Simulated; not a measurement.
The numbers below are computed, except where a source is named.
The nitrogen ion N4+, 3 electrons, occupied as [He] 2s1. Level of theory: Dirac Kohn-Sham, exchange-only LDA, spin-unpolarised, spherical densities, finite nucleus; Fermi nuclear charge, rms radius 2.5582 fm (a radial shooting solver on a logarithmic mesh with Libxc functionals).

Normalised radial functions P(r) = r R(r) (large component), r in bohr:

```
   r/bohr * 1s1/2, o 2s1/2 (the largest magnitude, 1.88, reaches the edge; | marks zero, & curves that meet)
 0.009666                             |o   *
  0.01064                             |o   *
  0.01181                             | o  *
    0.013                             | o   *
  0.01431                             | o    *
  0.01587                             | o    *
  0.01747                             | o     *
  0.01923                             | o     *
  0.02134                             |  o     *
  0.02349                             |  o      *
  0.02586                             |  o       *
  0.02869                             |  o        *
  0.03158                             |   o        *
  0.03477                             |   o         *
  0.03858                             |   o          *
  0.04246                             |    o          *
  0.04674                             |    o           *
  0.05186                             |    o            *
  0.05709                             |     o            *
  0.06284                             |     o             *
  0.06973                             |     o               *
  0.07676                             |     o                *
  0.08449                             |      o                *
  0.09375                             |      o                 *
   0.1032                             |      o                 *
   0.1136                             |      o                  *
    0.126                             |      o                   *
   0.1387                             |      o                   *
   0.1527                             |      o                   *
   0.1695                             |     o                    *
   0.1865                             |     o                   *
   0.2053                             |    o                    *
   0.2278                             |   o                   *
   0.2508                             |  o                   *
   0.2761                             | o                   *
   0.3063                             o                   *
   0.3372                            o|                 *
   0.3712                          o  |               *
   0.4118                        o    |            *
   0.4533                      o      |          *
    0.499                     o       |        *
   0.5537                   o         |      *
   0.6095                 o           |     *
   0.6709                o            |   *
   0.7444               o             |  *
   0.8195              o              | *
    0.902              o              |*
    1.001              o              |*
    1.102               o             *
    1.213                o            *
    1.346                  o          *
    1.481                   o         *
     1.63                     o       *
    1.809                       o     *
    1.991                        o    *
    2.192                          o  *
    2.432                           o *
    2.677                            o*
    2.947                            o*
     3.27                             &
      3.6                             &
```

1s1/2: eigenvalue -473.81 eV, 0 radial nodes, <r> = 0.230 bohr, 90 % of the charge inside 0.411 bohr. 2s1/2: eigenvalue -85.673 eV, 1 radial node at r = 0.314 bohr, <r> = 1.06 bohr, 90 % of the charge inside 1.63 bohr.

The calculation behind this needed 0.03 s (wall time) on one thread of Arm Neoverse N1. The host was shared, so the time is rough.
